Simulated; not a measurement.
Am I, 95 electrons, occupied as [Rn] 5f7 7s1.5 6f0.5 (fractional occupations, a model configuration). All-electron calculation, scalar-relativistic Kohn-Sham, LDA (Slater exchange, Perdew-Wang correlation), spin-polarised, spherical densities, point nucleus; open shells are filled with parallel spins first (spin-orbit coupling, left out, can overturn this in heavy ions). Program: a radial shooting solver on a logarithmic mesh with Libxc functionals.

Normalised radial functions P(r) = r R(r), r in bohr:

```
   r/bohr * 5f up, o 6f up (the largest magnitude, 0.925, reaches the edge; | marks zero, & curves that meet)
  0.00136                             &
 0.001648                             &
 0.001981                             &
   0.0024                             &
 0.002885                             &
 0.003496                             &
 0.004236                             &
 0.005091                             &
 0.006169                             &
 0.007415                             &
 0.008985                             &
  0.01089                             &
  0.01309                             &
  0.01586                             &
  0.01906                             &
  0.02309                             &
  0.02798                             &
  0.03363                             &
  0.04075                             o*
  0.04899                             o*
  0.05936                             o *
  0.07192                             o  *
  0.08645                             o   *
   0.1047                             o     *
   0.1259                             o       *
   0.1526                             o          *
   0.1848                             o            *
   0.2222                             o             *
   0.2692                             o           *
   0.3262                             o       *
   0.3921                             o *
   0.4751                      *      o
   0.5711              *              o
    0.692       *                     o
   0.8384   *                         o
    1.008  *                          o
    1.221    *                        o
    1.468        *                    o
    1.779             *               o
    2.155                 *           o
     2.59                     *       o
    3.139                        *    o
    3.773                          *  o
    4.571                           * o
    5.539                            *o
    6.658                             *o
    8.067                             *o
    9.697                             *o
    11.75                             * o
    14.24                             *  o
    17.11                             *    o
    20.73                             *     o
    24.92                             *      o
     30.2                             *     o
    36.59                             *   o
    43.98                             * o
    53.29                             &
    64.06                             &
    77.62                             &
```

5f up: eigenvalue -6.260 eV, 1 radial node at r = 0.410 bohr, <r> = 1.33 bohr, 90 % of the charge inside 2.19 bohr. 6f up: eigenvalue -0.297 eV, 2 radial nodes at r = 0.408, 2.17 bohr, <r> = 26.3 bohr, 90 % of the charge inside 35.1 bohr.

The calculation behind this took 0.62 s of wall time on one thread (processor not recorded).
